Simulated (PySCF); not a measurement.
HClSSi (SMILES S[Si]Cl), singlet, geometry from GFN2-xTB; PySCF with PBE0/6-31G, IEF-PCM(tetrahydrofuran).

Input for PySCF:
```python
from pyscf import gto, scf, dft, solvent

mol = gto.M(
    atom='''
Si    0.072890   -0.051670    0.942971
Cl    1.187203   -1.081357   -0.422780
S    -1.201735    1.095066   -0.410256
H    -1.975149    1.585394    0.549774
''',
    basis='6-31g',
    charge=0,
    spin=0,
    verbose=4,
)

mf = dft.RKS(mol)
mf.xc = 'pbe0'
mf = mf.PCM()
mf.with_solvent.method = 'IEF-PCM'
mf.with_solvent.eps = 7.4257
mf.kernel()
```

The log (banner, timings and long lists left out):

```
PySCF version 2.14.0

[INPUT] verbose = 4
[INPUT] num. atoms = 4
[INPUT] num. electrons = 48
[INPUT] charge = 0
[INPUT] spin (= nelec alpha-beta = 2S) = 0
[INPUT] symmetry False subgroup None
[INPUT] Mole.unit = angstrom
[INPUT] Symbol           X                Y                Z      unit          X                Y                Z       unit  Magmom
[INPUT]  1 Si     0.072890000000  -0.051670000000   0.942971000000 AA    0.137742137220  -0.097642148856   1.781956933407 Bohr   0.0
[INPUT]  2 Cl     1.187203000000  -1.081357000000  -0.422780000000 AA    2.243488524262  -2.043468572881  -0.798938410944 Bohr   0.0
[INPUT]  3 S     -1.201735000000   1.095066000000  -0.410256000000 AA   -2.270950024304   2.069374828323  -0.775271480960 Bohr   0.0
[INPUT]  4 H     -1.975149000000   1.585394000000   0.549774000000 AA   -3.732490665209   2.995960459529   1.038922290407 Bohr   0.0

nuclear repulsion = 171.795939262892
number of shells = 23
number of NR pGTOs = 142
number of NR cGTOs = 41
basis = 6-31g
ecp = {}

******** <class 'pyscf.solvent._attach_solvent.PCMRKS'> ********
method = PCMRKS
initial guess = minao
damping factor = 0
level_shift factor = 0
DIIS = <class 'pyscf.scf.diis.CDIIS'>
diis_start_cycle = 1
diis_space = 8
diis_damp = 0
SCF conv_tol = 1e-09
SCF conv_tol_grad = None
SCF max_cycles = 50
direct_scf = True
direct_scf_tol = 1e-13
XC library pyscf.dft.libxc version 7.1.2
    S. Lehtola, C. Steigemann, M. J. T. Oliveira, and M. A. L. Marques,  SoftwareX 7, 1–5 (2018)
XC functionals = pbe0
    C. Adamo and V. Barone,  J. Chem. Phys. 110, 6158 (1999)
    M. Ernzerhof and G. E. Scuseria,  J. Chem. Phys. 110, 5029 (1999)
radial grids:
    Treutler-Ahlrichs [JCP 102, 346 (1995); DOI:10.1063/1.469408] (M4) radial grids

becke partition: Becke, JCP 88, 2547 (1988); DOI:10.1063/1.454033
pruning grids: <function nwchem_prune>
grids dens level: 3
symmetrized grids: False
atomic radii adjust function: <function treutler_atomic_radii_adjust>
small_rho_cutoff = 0
******** <class 'pyscf.solvent.pcm.PCM'> (In testing) ********

WARN: PCM is an experimental feature. It is still in testing.
Features and APIs may be changed in the future.

lebedev_order = 29 (302 grids per sphere)
eps = 7.4257
frozen = False
Set gradient conv threshold to 3.16228e-05
Initial guess from minao.
tot grids = 66752
PCM E_diel = -0.000139993123116326
Solvent Energy = -0.000139993123116326
init E= -1148.20818948849
  HOMO = -0.241458798094005  LUMO = -0.0957429008425593  gap/eV = 3.96513
PCM E_diel = -0.0165193027649158
Solvent Energy = -0.0165193027649158
cycle= 1 E= -1147.94133218467  delta_E= 0.267  |g|= 0.315  |ddm|= 2.22
  HOMO = -0.268151993198496  LUMO = -0.124471099049275  gap/eV = 3.90976
PCM E_diel = -0.00536749211578035
Solvent Energy = -0.00536749211578035
cycle= 2 E= -1147.91766608512  delta_E= 0.0237  |g|= 0.416  |ddm|= 1.22
  HOMO = -0.267913864827667  LUMO = -0.103081964066916  gap/eV = 4.48530
PCM E_diel = -0.00707591189278675
Solvent Energy = -0.00707591189278675
cycle= 3 E= -1147.98516966685  delta_E= -0.0675  |g|= 0.0239  |ddm|= 0.697
  HOMO = -0.267394305342792  LUMO = -0.101944642397983  gap/eV = 4.50211
PCM E_diel = -0.00715406525698018
Solvent Energy = -0.00715406525698018
cycle= 4 E= -1147.98533089075  delta_E= -0.000161  |g|= 0.0145  |ddm|= 0.0645
  HOMO = -0.267639266383477  LUMO = -0.101688331442364  gap/eV = 4.51575
PCM E_diel = -0.00714559773067972
Solvent Energy = -0.00714559773067972
cycle= 5 E= -1147.98540676835  delta_E= -7.59e-05  |g|= 0.000695  |ddm|= 0.0233
  HOMO = -0.267668510236898  LUMO = -0.10163884637388  gap/eV = 4.51790
PCM E_diel = -0.0071437895488975
Solvent Energy = -0.0071437895488975
cycle= 6 E= -1147.98540698445  delta_E= -2.16e-07  |g|= 5.89e-05  |ddm|= 0.00158
  HOMO = -0.26765930557305  LUMO = -0.101640687651234  gap/eV = 4.51760
PCM E_diel = -0.00714526452139339
Solvent Energy = -0.00714526452139339
cycle= 7 E= -1147.98540698696  delta_E= -2.51e-09  |g|= 1.46e-05  |ddm|= 0.000213
  HOMO = -0.267656817737301  LUMO = -0.101639017256418  gap/eV = 4.51757
PCM E_diel = -0.00714510457521745
Solvent Energy = -0.00714510457521745
cycle= 8 E= -1147.98540698708  delta_E= -1.14e-10  |g|= 4.25e-06  |ddm|= 4.68e-05
  HOMO = -0.267658637191005  LUMO = -0.101641091720356  gap/eV = 4.51757
PCM E_diel = -0.00714502839357352
Solvent Energy = -0.00714502839357352
Extra cycle  E= -1147.98540698708  delta_E= -1.36e-12  |g|= 3.36e-06  |ddm|= 2.11e-05
converged SCF energy = -1147.98540698708
```
